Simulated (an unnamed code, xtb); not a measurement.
One start relaxed at several levels (xtb for GFN2-xTB, else the unnamed code in def2-TZVPD; the unnamed code runs restricted): [BF3(CH3)]−, start shape: square pyramidal with the centre at the apex.

```xyz
8

B      0.2225    -0.1000     0.8725
C     -0.0557     0.5079    -0.5359
H      0.1443     1.5792    -0.5158
H      0.5919     0.0317    -1.2721
H     -1.0980     0.3383    -0.8060
F     -1.1394    -0.2658     0.7983
F      0.1088    -1.3964     1.3130
F      1.2255    -0.6949     0.1460
```
Charge -1, spin multiplicity 1.

The start has about Cs symmetry, which a relaxation tends to keep; saddle points are then followed down their imaginary modes, and whether a run stops on one can hang on numerical noise. Here the first stationary point is already tetrahedral at boron (C3v) at both levels, and its imaginary mode is the methyl torsion. Bonds are judged by distance (1.2 times the sum of covalent radii, 1.32 for bridging hydrogen, 1.5 where pieces are held stiffly; atoms across a flat four-ring of two O, N, S or halogen bridges, and doubly bridged s-block atoms, are not joined).

```tsv
level	first stationary point	lowering from it (kcal/mol)	final structure	point group	B–C bonds (Å)	B–F bonds (Å)	C–H bonds (Å)	lowest mode (cm⁻¹)	rough cost (core-s, shared machine)
GFN2-xTB	first-order saddle, 104i cm⁻¹	0.6	same bonds, tetrahedral	C3v	1.640	1.414	1.089	106	-
PBE-D3(BJ)	first-order saddle, 167i cm⁻¹	1.7	same bonds, tetrahedral	C3v	1.632	1.440	1.104	170	300
```
